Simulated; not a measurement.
Rf2+, 102 electrons, occupied as [Xe] 4f14 5d10 5f14 6s1.5 6p6 7s2 7p0.5 (fractional occupations, a model configuration).

Calculated with a radial shooting solver on a logarithmic mesh with Libxc functionals: scalar-relativistic Kohn-Sham, BLYP, spin-unpolarised, spherical densities, point nucleus.

Energy parts (eV):
part                       energy
total                 -1048292.67
kinetic                1322799.40
electron-nucleus      -2734481.07
Hartree                 379555.18
exchange-correlation    -16166.19

Orbitals (lengths in bohr, moments of r in powers of bohr; r(90%) holds 90 % of the orbital's charge):
orbital,occ.,eigenvalue (eV),<r>,r(90%),<r^4>
1s,2,-158352.5,0.01118,0.0211,9.730e-08
2s,2,-31136.20,0.04696,0.0739,0.00001247
2p,6,-24434.40,0.04576,0.0752,0.00001338
3s,2,-8173.440,0.1218,0.180,0.0004404
3p,6,-6365.789,0.1295,0.194,0.0005949
3d,10,-5111.967,0.1187,0.183,0.0004698
4s,2,-2244.049,0.2609,0.373,0.008411
4p,6,-1658.222,0.2876,0.414,0.01275
4d,10,-1180.379,0.2969,0.437,0.01557
4f,14,-709.7577,0.2851,0.436,0.01513
5s,2,-549.2655,0.5240,0.738,0.1312
5p,6,-359.3112,0.5997,0.851,0.2309
5d,10,-192.3364,0.6879,0.997,0.4305
6s,1.5,-100.2231,1.131,1.60,2.908
6p,6,-55.0075,1.427,2.05,7.737
5f,14,-40.1151,0.9283,1.45,2.037
7s,2,-21.7521,2.752,3.92,102.2
6d,0,-20.2636,2.148,3.22,45.97
7p,0.5,-13.5930,3.645,5.20,315.5
6f,0,-5.3344,5.541,8.29,1956

The highest occupied level is 7p at -13.593 eV. The configuration is held as typed, so some empty levels lie below it. The density falls to 0.001 e/bohr^3 at r = 4.47 bohr.

The run behind this took 0.21 s on one thread (processor not recorded).
